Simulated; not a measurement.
Values are calculated unless marked as measured or tabulated.
Correlation energies from several functionals, in hartree. Species: Pb4+ [Xe] 4f14 5d10; Re+ [Xe] 4f14 5d5 6s1; Rh4+ [Kr] 4d5. Level of theory: non-relativistic Kohn-Sham, PBE, spin-polarised, spherical densities, point nucleus (a radial shooting solver on a logarithmic mesh with Libxc functionals). Every spin shell is full or empty, so the densities are truly spherical. Functionals are evaluated on that one density, not self-consistently.

functional     Pb4+      Re+     Rh4+
PW92        -8.3682  -7.6098  -3.9656
PZ          -8.3754  -7.6090  -3.9569
PBE         -4.9276  -4.4457  -2.1588
PBEsol      -5.5060  -4.9838  -2.4511
LYP         -4.3245  -3.9433  -2.0686
PW91        -5.2879  -4.7758  -2.3433
AM05        -7.8958  -7.1665  -3.6891
TPSS        -4.9253  -4.4381  -2.1607
revTPSS     -4.9620  -4.4752  -2.1854
Tao-Mo      -4.8203  -4.3408  -2.0786

Timing: 3 timed runs behind this needed 0.19 to 0.32 s of wall time each, on one thread (processor not recorded).
